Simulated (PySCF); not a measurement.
Compound: C3H11GeNO.
Cartesian coordinates in Å at the PBE0-D3(BJ)/def2-SVP level; atoms count from 1:
```
atom  x, y, z in Å
C1    -1.8630   -1.9028   -0.1450
C2    -1.1600   -0.6225    0.2660
C3    -1.9071    0.6191   -0.1992
O4     0.1427   -0.6602   -0.2729
Ge5    1.4865    0.3024    0.4119
N6     3.0704   -0.4820   -0.0067
H7    -2.8809   -1.9517    0.2706
H8    -1.9283   -1.9584   -1.2428
H9    -1.2962   -2.7770    0.2066
H10   -1.1074   -0.5982    1.3765
H11   -2.9304    0.6465    0.2060
H12   -1.9647    0.6331   -1.2989
H13   -1.3927    1.5380    0.1241
H14    1.4984    1.7126   -0.2044
H15    1.2923    0.3096    1.9412
H16    3.3333   -0.4019   -0.9851
H17    3.1575   -1.4543    0.2757
```

Lines to be assigned: C 1s: 290.33 (area 2), 291.82 (area 1) eV; N 1s: 404.61 eV; O 1s: 536.93 eV.

Method: delta-SCF UKS SCAN, pcX-2 on the ionised atom, pcseg-1 elsewhere, spin-free X2C (PySCF 2.14.0). Isolated species at its PBE0-D3(BJ)/def2-SVP geometry (one conformer only).

(1) Assign the C 1s lines to atoms.

## Answers

(1) 290.33 eV: C1/C3 (methyl carbon); 291.82 eV: C2 (sp3 carbon bound to oxygen). Lowest listed C 1s: C1/C3, bonded to C and 3 H. Highest, 1.49 eV above it: C2, bonded to O, 2 C and H. Summing the Pauling electronegativity differences to the bonded atoms, each weighted by its formal bond order, gives -1.05 for the lowest site and +0.54 for the highest.

Bonded neighbours of each site: C1/C3: C and 3 H; C2: O, 2 C and H; O4: C and Ge; N6: 2 H and Ge.

Question: Give the binding energy of N 1s of N6 in hartree and in kJ/mol.

Answer: 404.61 eV = 14.8691 Eh = 39039 kJ/mol.

One atom of each set of topologically equivalent atoms was ionised and stands for the set; in this conformer not all members are related by symmetry, and their own values weren't computed. No level of germanium is listed.

Timing: the PySCF run behind this (17 atoms in its input) needed 65 s of wall time on one thread (processor not recorded).
